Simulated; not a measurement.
A structure relaxed at PBE0-D4/def2-TZVP, charge 0, multiplicity 1:

```tsv
atom	x (Å)	y (Å)	z (Å)
C1	0.813	-0.337	-1.121
C2	-0.326	-0.114	-0.137
C3	-0.020	-0.725	1.237
B4	-0.842	1.347	0.023
Cl5	-0.254	2.672	-0.956
H6	0.575	0.051	-2.113
H7	1.723	0.168	-0.785
H8	1.043	-1.402	-1.219
H9	-1.224	-0.637	-0.516
H10	-0.855	-0.605	1.931
H11	0.857	-0.252	1.687
H12	0.196	-1.792	1.146
H13	-1.686	1.626	0.822
```

(1) Give its formula and SMILES.

(2) Point group (tolerance 0.08 Å, 0.16 Å for H)?

(3) Summarise the bond lengths by kind.

## Answers

(1) C3H8BCl, `CC(C)BCl`.

(2) C1.

(3) 2 × C–C 1.522 to 1.534 Å; 7 × C–H 1.092 to 1.106 Å; 1 × B–C 1.558 Å; 1 × B–Cl 1.750 Å; 1 × B–H 1.195 Å.

Program: an electronic-structure code.

Wall-clock times of runs on this molecule (13 atoms): PBE0-D4/def2-TZVP relaxation, 49 s; PBE0-D4/def2-TZVP vibrational analysis, 3.2 min. They ran on 4 threads of Arm Neoverse V1. The hosts were shared, and the program was a development build.
